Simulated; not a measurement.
Os II, configuration [Xe] 4f14 5d6 6s0.75 5f0.25 (fractional occupations, a model configuration). Calculated with a radial shooting solver on a logarithmic mesh with Libxc functionals: scalar-relativistic Kohn-Sham, SCAN, spin-polarised, spherical densities, finite nucleus; open shells are filled with parallel spins first (spin-orbit coupling, left out, can overturn this in heavy ions); meta-GGA in the generalised Kohn-Sham scheme; Fermi nuclear charge, rms radius 5.4126 fm.

Unscreened Slater integrals over Kohn-Sham orbitals (cm^-1). They are taken over the spin-up orbitals.

integral,value
"F0(5f,5f)",16378
"F2(5f,5f)",9249.6
"F4(5f,5f)",6217.1
"F6(5f,5f)",4615.9
"F0(5f,6s)",20344
"G3(5f,6s)",286.55
"F0(5f,5d)",20370
"F2(5f,5d)",977.32
"F4(5f,5d)",172.94
"G1(5f,5d)",134.44
"G3(5f,5d)",76.242
"G5(5f,5d)",52.008
"F0(5f,4f)",20381
"F2(5f,4f)",114.77
"F4(5f,4f)",6.4700
"F6(5f,4f)",2.5771
"G0(5f,4f)",3.6956
"G2(5f,4f)",3.5185
"G4(5f,4f)",2.4972
"G6(5f,4f)",1.8716
"F0(6s,6s)",73666
"F0(6s,5d)",85296
"G2(6s,5d)",23119
"F0(6s,4f)",96238
"G3(6s,4f)",2805.4
"F0(5d,5d)",115210
"F2(5d,5d)",58973
"F4(5d,5d)",38665
"F0(5d,4f)",150640
"F2(5d,4f)",33614
"F4(5d,4f)",15514
"G1(5d,4f)",11789
"G3(5d,4f)",10622
"G5(5d,4f)",8370.0
"F0(4f,4f)",361580
"F2(4f,4f)",176820
"F4(4f,4f)",111990
"F6(4f,4f)",80881

Derived for the open shells (J is the average intra-shell exchange parameter used in DFT+U). 5d: Racah B = F2/49 - 5 F4/441 = 765.2 cm^-1, C = 35 F4/441 = 3069 cm^-1, C/B = 4.01, F4/F2 = 0.656, J = (F2 + F4)/14 = 6974 cm^-1. 5f: F4/F2 = 0.672, F6/F2 = 0.499, J = (286 F2 + 195 F4 + 250 F6)/6435 = 778.8 cm^-1.

The run behind this took 0.26 s of wall time on one thread (processor not recorded).
